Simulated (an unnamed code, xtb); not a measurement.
## Relaxing a trial structure of B2ClH5OSi

The starting geometry of this gas-phase singlet has its atoms placed at random.

```yaml
atoms:
  - { symbol: B, position_ang: [1.6967, 0.2708, 0.6784] }
  - { symbol: B, position_ang: [-0.9190, 0.2802, 1.5030] }
  - { symbol: Cl, position_ang: [0.9097, -0.7815, -1.4271] }
  - { symbol: O, position_ang: [-0.6646, -0.1905, -1.9233] }
  - { symbol: Si, position_ang: [-0.6925, -2.1820, 0.2273] }
  - { symbol: H, position_ang: [-1.0848, -1.0231, -1.3869] }
  - { symbol: H, position_ang: [0.0344, -0.8883, 1.2786] }
  - { symbol: H, position_ang: [0.5706, 0.5746, 1.5306] }
  - { symbol: H, position_ang: [-0.8982, 1.5894, 0.8828] }
  - { symbol: H, position_ang: [-0.3197, 0.6897, 0.0850] }
```

Task: One run relaxed it with r2SCAN-D4/def2-SVP. What is a likely outcome?

Result: It ends as a structure with Cl3 bridging Si5 and O4, H7 bridging Si5 and B1, H10 bridging B1 and B2, given below by its coordinates. Distances that change by over a tenth: Cl3–O4 (1.75 → 1.96 Å). Contacts that close: B1–B2 (2.74 → 1.63 Å), B1–Si5 (3.45 → 2.12 Å), B1–H7 (2.11 → 1.30 Å), B1–H8 (1.44 → 1.20 Å), B1–H10 (2.14 → 1.35 Å), B2–Si5 (2.78 → 1.92 Å), B2–H9 (1.45 → 1.19 Å), B2–H10 (1.59 → 1.36 Å).

The energy falls by 10.87 eV over 36 steps:

| step | E − E(last) (eV) |
| --- | --- |
| 1 | 10.874 |
| 5 | 5.576 |
| 9 | 2.652 |
| 13 | 0.704 |
| 17 | 0.394 |
| 20 | 0.313 |
| 24 | 0.225 |
| 28 | 0.156 |
| 32 | 0.019 |
| 36 | 0.000 |

Final geometry (Å):

```yaml
atoms:
  - { symbol: B, position_ang: [0.5982, 0.2525, 1.6359] }
  - { symbol: B, position_ang: [-1.0278, 0.3823, 1.6211] }
  - { symbol: Cl, position_ang: [-0.1800, -1.6575, -1.5648] }
  - { symbol: O, position_ang: [0.0848, -1.0661, -3.4168] }
  - { symbol: Si, position_ang: [-0.5757, -1.1287, 0.5278] }
  - { symbol: H, position_ang: [-0.8375, -0.8318, -3.6256] }
  - { symbol: H, position_ang: [1.0326, -0.4478, 0.6351] }
  - { symbol: H, position_ang: [1.5844, 0.6431, 2.2060] }
  - { symbol: H, position_ang: [-1.9226, 0.8875, 2.2299] }
  - { symbol: H, position_ang: [-0.1236, 1.3059, 1.1996] }
```

From the same start GFN2-xTB ends elsewhere, differing in B1–B2 (2.65 against 1.63 Å here), B1–Cl3 (1.68 against 3.81 Å here), B1–Si5 (3.60 against 2.12 Å here), B1–H7 (2.99 against 1.30 Å here), B1–H10 (3.06 against 1.35 Å here), B2–Si5 (3.42 against 1.92 Å here).

From so rough a start the end depends on the optimiser's path, so another program may land elsewhere. No frequencies were run, so the end isn't proven a minimum. Run with the unnamed code, 57 s on 2 threads of Intel(R) Xeon(R) 6975P-C (Granite Rapids), with other jobs on the host.
